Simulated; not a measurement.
`CCBS[SiH3]` + `O[SiH]` → `[SiH]O[SiH3]` + `CCBS`  (ligand exchange at the Si–S bond)

Gas-phase electronic energies from the program, PBE0-D4/def2-TZVP geometries. CCSD(T)/CBS adds triple-zeta CCSD(T) − MP2 to the extrapolated MP2 energy (def2 sets, frozen cores). This one scheme is used for every species. Functionals use def2-TZVPP. B3LYP here is the variant with VWN-RPA as its local correlation; programs differ in this. HSE06 is defined as in plane-wave codes. One conformer a species, not always the lowest.

```json
{"level": "LDA (SPW92)", "ΔE (kcal/mol)": "-8.2", "difference from CCSD(T)/CBS": "1.9"}
{"level": "PBE-D4", "ΔE (kcal/mol)": "-7.2", "difference from CCSD(T)/CBS": "2.9"}
{"level": "revPBE-D4", "ΔE (kcal/mol)": "-7.0", "difference from CCSD(T)/CBS": "3.1"}
{"level": "BLYP-D4", "ΔE (kcal/mol)": "-11.0", "difference from CCSD(T)/CBS": "-0.9"}
{"level": "r2SCAN-D4", "ΔE (kcal/mol)": "-9.3", "difference from CCSD(T)/CBS": "0.8"}
{"level": "B97M-V", "ΔE (kcal/mol)": "-10.8", "difference from CCSD(T)/CBS": "-0.7"}
{"level": "PBE0-D4", "ΔE (kcal/mol)": "-8.2", "difference from CCSD(T)/CBS": "1.9"}
{"level": "B3LYP-D4", "ΔE (kcal/mol)": "-11.6", "difference from CCSD(T)/CBS": "-1.5"}
{"level": "r2SCAN0-D4", "ΔE (kcal/mol)": "-9.8", "difference from CCSD(T)/CBS": "0.3"}
{"level": "HSE06-D4", "ΔE (kcal/mol)": "-8.1", "difference from CCSD(T)/CBS": "2.0"}
{"level": "BHLYP-D4", "ΔE (kcal/mol)": "-13.0", "difference from CCSD(T)/CBS": "-2.9"}
{"level": "CAM-B3LYP-D4", "ΔE (kcal/mol)": "-12.7", "difference from CCSD(T)/CBS": "-2.6"}
{"level": "ωB97X-V", "ΔE (kcal/mol)": "-10.5", "difference from CCSD(T)/CBS": "-0.4"}
{"level": "ωB97M-V", "ΔE (kcal/mol)": "-10.6", "difference from CCSD(T)/CBS": "-0.5"}
{"level": "B2PLYP", "ΔE (kcal/mol)": "-11.6", "difference from CCSD(T)/CBS": "-1.5"}
{"level": "PBE-QIDH", "ΔE (kcal/mol)": "-9.4", "difference from CCSD(T)/CBS": "0.7"}
{"level": "revPBE", "ΔE (kcal/mol)": "-7.3", "difference from CCSD(T)/CBS": "2.8"}
{"level": "BLYP", "ΔE (kcal/mol)": "-11.5", "difference from CCSD(T)/CBS": "-1.4"}
{"level": "r2SCAN", "ΔE (kcal/mol)": "-9.5", "difference from CCSD(T)/CBS": "0.6"}
{"level": "PBE0", "ΔE (kcal/mol)": "-8.4", "difference from CCSD(T)/CBS": "1.7"}
{"level": "r2SCANh", "ΔE (kcal/mol)": "-9.7", "difference from CCSD(T)/CBS": "0.4"}
{"level": "r2SCAN0", "ΔE (kcal/mol)": "-9.9", "difference from CCSD(T)/CBS": "0.2"}
{"level": "HSE06", "ΔE (kcal/mol)": "-8.4", "difference from CCSD(T)/CBS": "1.7"}
{"level": "BHLYP", "ΔE (kcal/mol)": "-13.4", "difference from CCSD(T)/CBS": "-3.3"}
{"level": "CAM-B3LYP", "ΔE (kcal/mol)": "-13.0", "difference from CCSD(T)/CBS": "-2.9"}
{"level": "LC-ωPBE", "ΔE (kcal/mol)": "-9.5", "difference from CCSD(T)/CBS": "0.6"}
{"level": "HF/def2-SVP", "ΔE (kcal/mol)": "-14.0", "difference from CCSD(T)/CBS": "-3.9"}
{"level": "CCSD/def2-SVP", "ΔE (kcal/mol)": "-11.3", "difference from CCSD(T)/CBS": "-1.2"}
{"level": "CCSD(T)/def2-SVP", "ΔE (kcal/mol)": "-10.8", "difference from CCSD(T)/CBS": "-0.7"}
{"level": "HF/def2-TZVPP", "ΔE (kcal/mol)": "-15.4", "difference from CCSD(T)/CBS": "-5.3"}
{"level": "MP2/def2-TZVPP", "ΔE (kcal/mol)": "-10.1", "difference from CCSD(T)/CBS": "0.0"}
{"level": "SCS-MP2/def2-TZVPP", "ΔE (kcal/mol)": "-11.6", "difference from CCSD(T)/CBS": "-1.5"}
{"level": "CCSD/def2-TZVPP", "ΔE (kcal/mol)": "-11.8", "difference from CCSD(T)/CBS": "-1.7"}
{"level": "CCSD(T)/def2-TZVPP", "ΔE (kcal/mol)": "-10.9", "difference from CCSD(T)/CBS": "-0.8"}
{"level": "HF/def2-QZVPP", "ΔE (kcal/mol)": "-15.8", "difference from CCSD(T)/CBS": "-5.7"}
{"level": "MP2/def2-QZVPP", "ΔE (kcal/mol)": "-9.8", "difference from CCSD(T)/CBS": "0.3"}
{"level": "SCS-MP2/def2-QZVPP", "ΔE (kcal/mol)": "-11.3", "difference from CCSD(T)/CBS": "-1.2"}
{"level": "HF/CBS(def2)", "ΔE (kcal/mol)": "-15.9", "difference from CCSD(T)/CBS": "-5.8"}
{"level": "MP2/CBS(def2)", "ΔE (kcal/mol)": "-9.4", "difference from CCSD(T)/CBS": "0.7"}
{"level": "CCSD/CBS(def2)", "ΔE (kcal/mol)": "-11.1", "difference from CCSD(T)/CBS": "-1.0"}
{"level": "CCSD(T)/CBS", "ΔE (kcal/mol)": "-10.1", "difference from CCSD(T)/CBS": "0"}
```

Largest T1 diagnostic among the species: 0.016.

Leaving LDA and LC-ωPBE aside and taking each functional with its dispersion term where it has one, the values spread over 6.1 kcal/mol, from BHLYP-D4 to revPBE-D4. From BLYP to BHLYP (50 % exact exchange), in def2-TZVPP and without D4, ΔE moves by −2.0 kcal/mol. In def2-TZVPP, CCSD(T) changes the Hartree–Fock value by +4.5 kcal/mol (the triples alone add +0.9 kcal/mol) and MP2 changes it by +5.3 kcal/mol.

CCSD(T)/CBS has its own doubt, a few kJ/mol and more with outer-core shells, so smaller differences from it don't rank the levels.

Wall times of runs on species here (4 to 14 atoms): BLYP-D4/def2-TZVPP single point (4 runs), 0.3 to 2.9 s each on 2 to 4 threads; LC-wPBE/def2-TZVPP single point (3 runs), 0.4 to 3.5 s each on 2 to 4 threads; PBE0-D4/def2-TZVPP single point (4 runs), 0.3 to 4.4 s each on 2 to 4 threads; B3LYP-D4/def2-TZVPP single point (4 runs), 0.4 to 7.5 s each on 2 to 4 threads; CCSD(T)/def2-TZVPP single point (4 runs), 1 s to 15 min each on 2 to 4 threads, plus one NVIDIA H100 GPU for one of the runs; PBE0-D4/def2-TZVP vibrational analysis (4 runs), 6 s to 4.3 min each on 2 to 4 threads. They ran on Arm Neoverse V1 or Arm Neoverse V2 (where recorded). Some hosts and some GPUs were shared with other jobs. The program was a development build.
